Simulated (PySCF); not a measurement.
Job file and geometry (Å, from GFN2-xTB) of an NMR shielding run on `InChI=1S/C5H14BrNSi/c1-4-8(6)5-7(2)3/h8H,4-5H2,1-3H3/t8-/m1/s1`, GIAO PBE0/pcSseg-1 NMR shielding, non-relativistic, gas phase in PySCF 2.14.0, density-fitted response routines; density fitting, a coarse starting grid and PySCF grid level 2 are the driver's defaults:

```
$ OMP_NUM_THREADS=1 python probes_run.py task.json out

{"job": {"kind": "nmr", "xc": "PBE0", "basis": "pcSseg-1"}, "charge": 0, "multiplicity": 1}
C      1.725252     1.405679    -0.874298
C      2.321659     0.092467    -0.379337
Si     1.093963    -1.350457    -0.447681
Br     2.143922    -3.152648     0.369776
C     -0.399962    -1.082584     0.701035
N     -1.055579     0.189621     0.441681
C     -1.891489     0.601220     1.552283
C     -1.815622     0.157674    -0.788574
H      1.435499     1.327650    -1.920341
H      2.450201     2.212555    -0.783776
H      0.842822     1.664066    -0.294517
H      2.669424     0.223558     0.649033
H      3.206668    -0.150408    -0.972346
H      0.751646    -1.763080    -1.809386
H     -0.032957    -1.064784     1.732152
H     -1.108323    -1.928163     0.642107
H     -1.280453     0.684304     2.450257
H     -2.714503    -0.103243     1.748828
H     -2.317036     1.580001     1.332272
H     -1.160296    -0.095451    -1.619860
H     -2.236326     1.145651    -0.972367
H     -2.638921    -0.574245    -0.757789
```

Problem. What does the program print?

Solution. 
```
coarse grid: 79376 points
cycle   1  E = -3116.2990312594  dE = -6.190e-01  |g| = 7.943e-01  |ddm| = 4.091e+00
cycle   2  E = -3116.2946499987  dE =  4.381e-03  |g| = 5.617e-01  |ddm| = 8.909e-01
cycle   3  E = -3116.3508664734  dE = -5.622e-02  |g| = 1.754e-01  |ddm| = 6.265e-01
cycle   4  E = -3116.3583258291  dE = -7.459e-03  |g| = 3.959e-02  |ddm| = 1.947e-01
cycle   5  E = -3116.3586042359  dE = -2.784e-04  |g| = 1.275e-02  |ddm| = 4.198e-02
cycle   6  E = -3116.3586363551  dE = -3.212e-05  |g| = 1.515e-03  |ddm| = 1.016e-02
cycle   7  E = -3116.3586367290  dE = -3.739e-07  |g| = 7.502e-04  |ddm| = 2.190e-03
final grid: 167240 points
cycle   8  E = -3116.3586444349  dE = -6.163e-08  |g| = 9.471e-04  |ddm| = 3.300e-03
cycle   9  E = -3116.3586442754  dE =  1.595e-07  |g| = 1.241e-03  |ddm| = 2.189e-03
cycle  10  E = -3116.3586446711  dE = -3.957e-07  |g| = 9.005e-05  |ddm| = 1.243e-03
cycle  11  E = -3116.3586446727  dE = -1.594e-09  |g| = 1.223e-05  |ddm| = 7.814e-05
cycle  12  E = -3116.3586446727  dE = -1.774e-11  |g| = 6.898e-06  |ddm| = 2.191e-05
converged SCF energy = -3116.3586446727

GIAO shielding tensors (ppm)
atom      isotropic    diamagn.    paramagn.     s11        s22        s33       span
  0 C      177.478     249.343     -71.865    169.480    174.141    188.811     19.331
  1 C      168.665     252.539     -83.874    157.243    165.216    183.537     26.294
  2 Si     345.138     878.183    -533.045    305.751    356.149    373.513     67.762
  3 Br    2736.003    3124.945    -388.942   2619.248   2711.645   2877.117    257.869
  4 C      129.804     253.280    -123.477     97.078    110.005    182.328     85.250
  5 N      229.068     322.494     -93.426    193.422    242.922    250.861     57.438
  6 C      134.597     246.291    -111.693    105.590    112.650    185.552     79.962
  7 C      138.286     248.916    -110.630    110.956    121.757    182.146     71.190
  8 H       30.772      31.345      -0.573     27.247     28.624     36.445      9.198
  9 H       30.498      29.161       1.338     25.133     27.683     38.679     13.546
 10 H       29.420      33.035      -3.615     22.536     29.879     35.844     13.308
 11 H       30.380      31.525      -1.146     26.171     30.354     34.614      8.444
 12 H       30.364      28.852       1.513     24.561     30.400     36.133     11.573
 13 H       26.188      29.027      -2.839     21.809     25.853     30.902      9.093
 14 H       29.244      33.268      -4.024     24.610     29.341     33.782      9.172
 15 H       29.428      31.723      -2.296     24.976     30.323     32.984      8.007
 16 H       29.222      30.767      -1.544     24.692     27.242     35.733     11.041
 17 H       29.813      29.277       0.536     26.568     27.078     35.793      9.225
 18 H       29.262      30.133      -0.872     24.976     26.255     36.554     11.578
 19 H       29.239      32.623      -3.384     24.617     29.084     34.017      9.401
 20 H       29.361      31.361      -2.000     25.551     26.370     36.163     10.612
 21 H       29.938      30.574      -0.636     26.809     27.382     35.622      8.813
```

Relativistic effects, spin–orbit coupling among them, are left out; they matter for Br and for the light atoms bonded to it.

Size and cost of the density-fitted run: 237 basis functions, 110 s wall time on 1 thread of an Arm Neoverse N1, shared host; peak memory 1.1 GiB.
